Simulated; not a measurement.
Mulliken charges of CH3BClFO (`OB(Cl)CF`) from ωB97M-V/def2-TZVPP (PBE0-D4/def2-TZVP geometry).

| atom | x (Å) | y (Å) | z (Å) | charge (e) |
| --- | --- | --- | --- | --- |
| O1 | 0.296 | 1.251 | 1.152 | -0.224 |
| B2 | 0.349 | -0.006 | 0.667 | 0.158 |
| Cl3 | 1.129 | -1.221 | 1.655 | -0.115 |
| C4 | -0.269 | -0.374 | -0.740 | 0.013 |
| F5 | -0.137 | -1.701 | -1.088 | -0.228 |
| H6 | -0.142 | 1.883 | 0.575 | 0.186 |
| H7 | 0.205 | 0.233 | -1.524 | 0.105 |
| H8 | -1.339 | -0.123 | -0.753 | 0.105 |

Question: By hand: the dipole of these point charges (1 e Å = 4.8032 D).

Answer: Σ q r = (-0.259, 0.604, -0.237) e Å, of length 0.699 e Å = 3.36 D.

Question: How does the dipole of the full density compare? (An estimate is asked.)

Answer: The calculation gave: (-0.277, 0.602, -0.273) e Å, 3.44 D; the point charges give 0.98 times that, at 3° from its direction.

Point charges leave out the atoms' own dipoles, such as those of lone pairs, and Mulliken's split depends on the basis, so the close match here is no proof of good charges.

Wall-clock times of runs on this molecule (8 atoms): PBE0-D4/def2-TZVPP single point, 3 s; B97M-V/def2-TZVPP single point, 10 s; PBE0-D4/def2-TZVP relaxation, 34 s; PBE0-D4/def2-TZVP vibrational analysis, 2 min. They ran on 2 threads of Arm Neoverse V2. The hosts were shared with other jobs. The program was a development build.
